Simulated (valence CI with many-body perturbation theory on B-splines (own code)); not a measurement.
**Hyperfine factors and g values of Cf⁴⁹⁺**

Computed by valence CI with perturbative core correlation (CI+MBPT): three valence electrons over a frozen Dirac-Fock core [Kr] 4d10, radial functions for each j: 8 s, 8 p, 9 d, 9 f, 6 g, 3 h, 2 i, with the one-electron correlation potential Σ1 (screened to all orders), the two-electron term Σ2, the three-electron term Σ3, Breit, model QED; selected single and double excitations, second order for the rest, scaled by the run's own slope (own B-spline code, finite nucleus).

No measured spectrum was set against this ion. As an estimate, large intervals hold to a few tenths of a per cent, small ones and those within an open d or f shell to about a per cent. Core correlation moves these levels by up to 7500 cm⁻¹, and in measured spectra 5 to 20 % of such shifts remained as error; rates that hang on mixing are uncertain with them. Only levels of the ground parity were solved; by the run's estimate the other parity begins above the list, which can be wrong where configurations are misplaced.

A/g_I is the dipole constant over the nuclear g factor μ/I (μ in nuclear magnetons, uniformly magnetised nucleus), B/Q the quadrupole constant per barn. Both hold the static response of the core; the bare values leave it out. Large factors of s and p1/2 electrons are usually good to 5 to 10 %; those of open d and f shells near neutrality can be off by tens of per cent, and small factors of p3/2, d and f electrons come from cancelling terms and can be off by a factor of two or in sign, in half-filled shells by more. B is blank for J = 1/2, where it vanishes, and for nearly pure S terms. Energies count from the lowest level.

Levels are named by their leading jj configuration (3d3/2^4 stands for four electrons in 3d with j = 3/2), which in mixed levels can hold well under half, so a name can repeat and another be missing. Letters in brackets count levels of one name in rising energy.

```csv
Level,E (cm⁻¹),g,A/g_I (MHz),A/g_I bare,B/Q (MHz/b),B/Q bare
(4f5/2^3) J=9/2,0,0.810,16800,16500,2050,1890
(4f5/2^3) J=3/2,64557,0.795,17000,16600,-1060,-971
(4f5/2^3) J=5/2,105930,0.798,16900,16500,1530,1420
(4f5/2^2 4f7/2) J=11/2 [a],154120,0.975,12500,12700,5690,5120
(4f5/2^2 4f7/2) J=9/2 [a],188250,0.992,12500,12800,-5520,-5070
(4f5/2^2 4f7/2) J=13/2,210110,1.004,12200,12500,18000,16400
(4f5/2^2 4f7/2) J=5/2 [a],212430,0.991,11800,12000,-11200,-10300
(4f5/2^2 4f7/2) J=3/2 [a],214780,1.273,5420,6620,-6200,-5780
(4f5/2^2 4f7/2) J=7/2 [a],215850,0.989,12500,12800,-12800,-11700
(4f5/2^2 4f7/2) J=15/2,240900,1.022,12000,12400,30800,28000
(4f5/2^2 4f7/2) J=7/2 [b],244640,1.061,10000,10400,5940,5310
(4f5/2^2 4f7/2) J=1/2,264560,0.237,35500,33800,,
(4f5/2^2 4f7/2) J=5/2 [b],265070,1.091,10100,10700,12100,11100
(4f5/2^2 4f7/2) J=3/2 [b],265700,1.045,11500,12000,4180,3900
(4f5/2^2 4f7/2) J=11/2 [b],267360,1.038,11100,11600,11900,10700
(4f5/2^2 4f7/2) J=9/2 [b],288640,1.072,10200,10800,12900,11700
(4f5/2 4f7/2^2) J=13/2 [a],336400,1.042,10300,10700,13300,12000
(4f5/2 4f7/2^2) J=9/2 [a],369040,1.070,10400,10900,-8440,-7640
(4f5/2 4f7/2^2) J=7/2 [a],374170,1.146,7910,8600,3600,3220
(4f5/2 4f7/2^2) J=15/2,376840,1.073,9990,10500,23100,20900
(4f5/2 4f7/2^2) J=11/2 [a],379470,1.088,9150,9630,2490,2100
(4f5/2 4f7/2^2) J=7/2 [b],387750,1.173,8170,9070,10600,9640
(4f5/2 4f7/2^2) J=3/2 [a],389750,1.278,3400,4370,-2210,-1950
(4f5/2 4f7/2^2) J=5/2 [a],409030,1.170,7330,8110,-13300,-12200
(4f5/2 4f7/2^2) J=9/2 [b],412390,1.089,8770,9220,8970,8120
(4f5/2 4f7/2^2) J=1/2,425870,0.411,28400,27000,,
(4f5/2 4f7/2^2) J=11/2 [b],426070,1.089,9960,10600,3690,3320
(4f5/2 4f7/2^2) J=13/2 [b],432720,1.050,10700,11200,16000,14600
(4f5/2 4f7/2^2) J=17/2,440540,1.051,10500,10900,42700,38900
(4f5/2 4f7/2^2) J=3/2 [b],444460,1.001,12000,12300,11100,10000
(4f5/2 4f7/2^2) J=5/2 [b],456860,0.979,13300,13600,-881,-701
(4f5/2 4f7/2^2) J=7/2 [c],481840,1.127,6200,6570,31100,28300
(4f5/2 4f7/2^2) J=9/2 [c],495770,1.080,10300,10900,6460,5960
(4f5/2 4f7/2^2) J=7/2 [d],516680,1.060,11400,11900,8060,7360
(4f7/2^3) J=15/2,532610,1.090,8630,9070,20200,18300
(4f7/2^3) J=9/2,561890,1.108,8560,9100,-7080,-6350
(4f5/2 4f7/2^2) J=5/2 [c],579570,1.048,12100,12700,23400,21200
(4f7/2^3) J=11/2,583750,1.116,8330,8890,3800,3480
(4f7/2^3) J=3/2,585910,1.099,8460,8920,-13300,-12000
(4f7/2^3) J=5/2,676460,0.957,11700,11600,26300,23900
```

Run time: the run behind this took 82 s on one thread of Intel Xeon at 2.3 GHz. The host was shared with other jobs, which can slow a run.
